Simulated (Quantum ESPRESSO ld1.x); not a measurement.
Results of a calculation; reference values are marked as such.
Pa45+, 46 electrons, occupied as [Kr] 4d10.

Code: ld1.x of Quantum ESPRESSO 7.5. Model: scalar-relativistic Kohn-Sham, LDA (Slater exchange, VWN5 correlation), spin-polarised, spherical densities, point nucleus.

Energy parts (Ry):
| part | energy |
|---|---|
| total | -51790.901 |
| kinetic | 61129.151 |
| electron-nucleus | -123879.818 |
| Hartree | 11688.327 |
| exchange-correlation | -728.561 |

Orbitals (lengths in bohr, moments of r in powers of bohr; r(max) is where P^2 peaks; r(90%) holds 90 % of the orbital's charge):
orbital  occ.  eigenvalue (Ry)  r(max)      <r^2>       <r^4>  r(90%)
1s          2         -8452.83  0.0083  0.0002697   2.072e-07  0.0257
2s          2         -1695.94   0.049   0.004038  0.00002856  0.0910
2p          6         -1438.76   0.042   0.003593  0.00002576  0.0886
3s          2         -537.058   0.139    0.02555   0.0009786   0.219
3p          6         -465.204   0.141    0.02715    0.001144   0.228
3d         10         -402.823   0.116    0.02248   0.0008681   0.214
4s          2         -231.809   0.299     0.1059     0.01569   0.435
4p          6         -206.241   0.316     0.1183     0.01978   0.462
4d         10         -181.769   0.311     0.1199     0.02108   0.472

The highest occupied level is 4d at -2473.1 eV. For comparison, the ionisation energy in NIST's Atomic Spectra Database is 2483 eV (theoretical). In exact Kohn-Sham theory the highest level is minus the ionisation energy, but local and semilocal functionals leave it too shallow, through self-interaction and a potential that decays too fast; potentials with the right tail come closer. The density falls to 0.001 e/bohr^3 at r = 0.92 bohr. Summed over all electrons, <r^2> = 2.589 bohr^2, which gives a Langevin (diamagnetic) susceptibility term of -2.05 x 10^-6 cm^3/mol.

Beside tabulated values, note that scalar-relativistic runs lack spin-orbit coupling.

Time and hardware: the calculation behind this needed 0.88 s (wall time) on one thread (processor not recorded).
